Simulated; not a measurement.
Two structures of CH₇FSSi, singlet, reached by relaxing down either side of one saddle point (PBE0-D4/def2-TZVP). Energies are electronic, without zero-point energy. Program: an electronic-structure code. Basis: def2-TZVPP and def2-QZVPP. Cores are frozen in the correlated methods. Extrapolation: Hartree–Fock as exp(−7.88 √X), correlation as X^−2.97. First:

```csv
atom,x (Å),y (Å),z (Å)
Si1,-0.3981,-0.3005,-1.1049
F2,0.9876,0.4828,-1.3511
H3,-0.7245,-0.9924,-2.3778
H4,-1.4308,0.7276,-0.8192
C5,-0.1995,-1.4896,0.2985
H6,1.4628,1.8718,0.5795
S7,0.9078,2.1128,1.7781
H8,0.0429,-0.9544,1.2192
H9,-1.1317,-2.0400,0.4554
H10,0.5914,-2.2143,0.0926
H11,-0.1079,2.7964,1.2297
```

Second:

```
11
angstrom
Si -0.9291 0.2096 -0.2078
F 2.6138 0.3946 -0.6506
H -0.7547 0.4386 -1.6635
H -2.3630 0.3834 0.1387
C -0.2709 -1.4385 0.3409
H 1.9886 0.9206 -0.1873
S 0.2326 1.7057 0.8471
H -0.3577 -1.5547 1.4235
H -0.8352 -2.2450 -0.1338
H 0.7797 -1.5345 0.0592
H -0.1043 2.7202 0.0338
```

Q: Which bonds change from the first to the second?

A: CH₅FSi ([CH3][SiH2][F]) + H₂S → CH₆SSi ([CH3][SiH2][SH]) + HF; bonds formed: Si1–S7, F2–H6; bonds broken: Si1–F2, H6–S7.

Q: Give the saddle point's structure and its height above each. (To be estimated.)

A: Computed: 47.25 kcal/mol above the first and 32.38 kcal/mol above the second (CCSD(T) at an estimated basis limit (MP2 extrapolated from triple and quadruple zeta, plus CCSD(T) − MP2 in triple zeta)).
```tsv
atom	x (Å)	y (Å)	z (Å)
Si1	-0.4047	0.1200	-0.4536
F2	1.4845	0.3742	-0.7286
H3	-0.4907	0.2390	-1.9317
H4	-1.8026	0.5087	-0.0672
C5	-0.1637	-1.5555	0.3167
H6	1.4031	1.2725	0.1345
S7	0.3630	1.8799	1.0662
H8	-0.0817	-1.4680	1.4034
H9	-1.0420	-2.1718	0.1066
H10	0.7297	-2.0531	-0.0591
H11	0.0052	2.8543	0.2129
```

T1 diagnostic: at most 0.013.

Labels in which every atom is bracketed show which atoms are joined, not bond orders.

For scale, one of the runs: CCSD(T)/def2-TZVPP, 244 basis functions, launched by `dft run in.yaml --threads 4 --pin off --events-out ev --progress --plain --max-ram 9574MiB`. Time: 81 s of wall clock on 4 CPU threads of an Arm Neoverse V2; the host was shared. Peak host memory: 4.7 GiB.
